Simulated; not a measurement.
All-electron atom: U IV in [Hg] 5f3 6p5.5 6d0.5 (fractional occupations, a model configuration).

Calculated with a radial shooting solver on a logarithmic mesh with Libxc functionals: scalar-relativistic Kohn-Sham, PBEsol, spin-polarised, spherical densities, finite nucleus; open shells are filled with parallel spins first (spin-orbit coupling, left out, can overturn this in heavy ions); Fermi nuclear charge, rms radius 5.8571 fm.

Energy parts (Ry):
part                        energy
total                  -55905.7383
kinetic                 65646.7584
electron-nucleus      -141285.3865
Hartree                 20661.4096
exchange-correlation     -928.5198

Orbitals (lengths in bohr, moments of r in powers of bohr):
orbital  occ.  eigenvalue (Ry)   <1/r>
1s up       1        -8518.979   122.5
1s down     1        -8518.978   122.5
2s up       1        -1594.529   28.88
2s down     1        -1594.527   28.88
2p up       3        -1326.283   24.15
2p down     3        -1326.281   24.15
3s up       1        -403.9377   10.65
3s down     1        -403.9168   10.65
3p up       3        -329.4231   9.317
3p down     3        -329.4015   9.318
3d up       5        -264.4793   8.646
3d down     5        -264.4619   8.647
4s up       1        -104.2151   4.649
4s down     1        -104.1994   4.649
4p up       3        -79.85467   4.092
4p down     3        -79.84076   4.092
4d up       5        -55.25333   3.696
4d down     5        -55.23813   3.696
4f up       7        -29.17233   3.353
4f down     7        -29.15024   3.353
5s up       1        -24.55384   2.095
5s down     1        -24.48111   2.098
5p up       3        -17.02499   1.807
5p down     3        -16.92987   1.811
5d up       5         -9.08438   1.496
5d down     5         -8.96199   1.501
6s up       1         -5.32540  0.9012
6s down     1         -5.16339  0.8995
6p up       3         -3.47699  0.7291
6p down   2.5         -3.32887  0.7240
5f up       3         -2.03778  0.9464
5f down     0         -1.88700  0.9448
6d up     0.5         -1.72233  0.5079
7s up       0         -1.65452  0.3947
6d down     0         -1.61391  0.4961
7s down     0         -1.57822  0.3881
7p up       0         -1.20794  0.3183

The highest occupied level is 6d up at -23.433 eV. The configuration is held as typed, so some empty levels lie below it. Spin moment in Bohr magnetons: 4. The density falls to 0.001 e/bohr^3 at r = 3.71 bohr. The spin density at the nucleus is -21.17 e/bohr^3 (1s -0.71, 2s -0.83, 3s -5.44, 4s 5.40, 5s -26.03, 6s 6.44). Summed over all electrons, <r^2> = 53.31 bohr^2, which gives a Langevin (diamagnetic) susceptibility term of -42.2 x 10^-6 cm^3/mol.

Cost: the run behind this took 0.35 s of wall time on one thread (processor not recorded).
